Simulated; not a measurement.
Compare A (`OC(O)C[SiH3]`) with its isomer B (`CC(O)O[SiH3]`).

Isolated molecules relaxed with PBE0-D4/def2-TZVP; ΔE leaves out vibrations. CBS: MP2 limit from def2 TZ/QZ plus the TZ coupled-cluster correction, frozen cores. DFT in def2-TZVPP. One conformer a species, not always the lowest.

A:

Z-matrix (Å, degrees):
```
C
O 1 1.405
C 1 1.517 2 106.7
O 1 1.398 2 111.5 3 123.9
H 1 1.097 2 110.5 3 -120.7
H 2 0.962 1 107.7 3 -178.2
Si 3 1.886 1 113.5 2 52.5
H 3 1.094 1 109.4 2 -68.3
H 3 1.093 1 108.7 2 174.8
H 4 0.965 1 107.9 2 -65.7
H 7 1.482 3 112.7 1 -78.5
H 7 1.487 3 109.1 1 160.5
H 7 1.493 3 110.1 1 43.0
```

B:

```xyz
13

C     0.021   -1.358   -0.927
C     0.549    0.016   -0.605
O     1.894    0.047   -0.950
O     0.430    0.304    0.774
Si   -0.909    0.948    1.479
H     0.576   -2.099   -0.349
H     0.147   -1.567   -1.990
H    -1.038   -1.429   -0.676
H    -0.007    0.787   -1.166
H     2.250    0.900   -0.685
H    -1.365    2.143    0.713
H    -2.034   -0.024    1.529
H    -0.514    1.330    2.854
```

(1) Which isomer does CCSD(T)/CBS put lower? Give the gap. (Estimate.)

(2) Give E(B) − E(A) in kJ/mol with CCSD(T)/def2-TZVPP, CCSD/def2-TZVPP, r2SCAN-D4, B2PLYP, PBE0-D4, PBE-D4, ωB97M-V. (Best estimate.)

Largest T1 diagnostic: 0.011.

## Answers

(1) The program gave: B, by 83.9 kJ/mol.

(2) Computed: CCSD(T)/def2-TZVPP -83.1, CCSD/def2-TZVPP -86.0, r2SCAN-D4 -82.6, B2PLYP -89.4, PBE0-D4 -75.6, PBE-D4 -71.8, ωB97M-V -81.4. None reverses the order clearly.

From PBE to PBE0 (25 % exact exchange), in def2-TZVPP and without D4, E(B) − E(A) moves by −3.5 kJ/mol. In def2-TZVPP, CCSD(T) changes the Hartree–Fock value by +22.0 kJ/mol (the triples alone add +2.9 kJ/mol) and MP2 changes it by +19.9 kJ/mol.

Wall-clock times of runs on species here (13 atoms): PBE-D4/def2-TZVPP single point (2 runs), 2.6 to 3.7 s each; PBE0-D4/def2-TZVPP single point (2 runs), 3 to 5.5 s each; B97M-V/def2-TZVPP single point, 12 s; wB97M-V/def2-TZVPP single point (2 runs), 12 to 17 s each; PBE0-D4/def2-TZVP vibrational analysis, 3.5 min; CCSD(T)/def2-TZVPP single point (2 runs), 3.7 to 4.7 min each. They ran on 4 threads of Arm Neoverse V1 or Arm Neoverse V2 (where recorded). Some hosts were shared, so the times are rough. The program was a development build.
